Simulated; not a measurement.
System: C₆H₁₁ (charge -1, singlet). It need not be the lowest isomer of its formula. Whether it binds its extra electron was not tested at this geometry. 
Geometry from a B3LYP-D3(BJ)/def2-TZVP optimisation:
SMILES: [CH2-]/C=C\CCC
```xyz
17

C      2.4600     0.2208     0.9702
C      1.2423     0.6096     0.1319
C      0.5299    -0.5962    -0.5183
C     -0.7487    -0.2812    -1.2239
C     -1.9244    -0.0195    -0.5323
C     -2.1940     0.0141     0.8321
H      2.9515     1.0892     1.4216
H      2.1711    -0.4556     1.7805
H      3.2056    -0.3043     0.3620
H      0.5132     1.1379     0.7514
H      1.5405     1.3063    -0.6593
H      0.3443    -1.3257     0.2930
H      1.2459    -1.0800    -1.2009
H     -0.7385    -0.2122    -2.3062
H     -2.7867     0.1931    -1.1717
H     -3.2077     0.1440     1.1924
H     -1.4309    -0.1785     1.5791
```
Charge -1, spin multiplicity 1.

Basis-set convergence of Hartree-Fock and CCSD(T) correlation energies (hartree) with the program. Correlated levels leave the core frozen unless marked. No spin-orbit coupling. No relativistic terms.

| basis | functions | E(HF) | E(corr, CCSD(T)) |
|---|---|---|---|
| aug-cc-pVDZ | 237 | -233.55568 | -1.00979 |
| aug-cc-pVTZ | 529 | ___ | ___ |

**Question.** Fill in the missing entries.

**Answer.** 
- aug-cc-pVTZ, E(HF): -233.61237
- aug-cc-pVTZ, E(corr, CCSD(T)): -1.17542
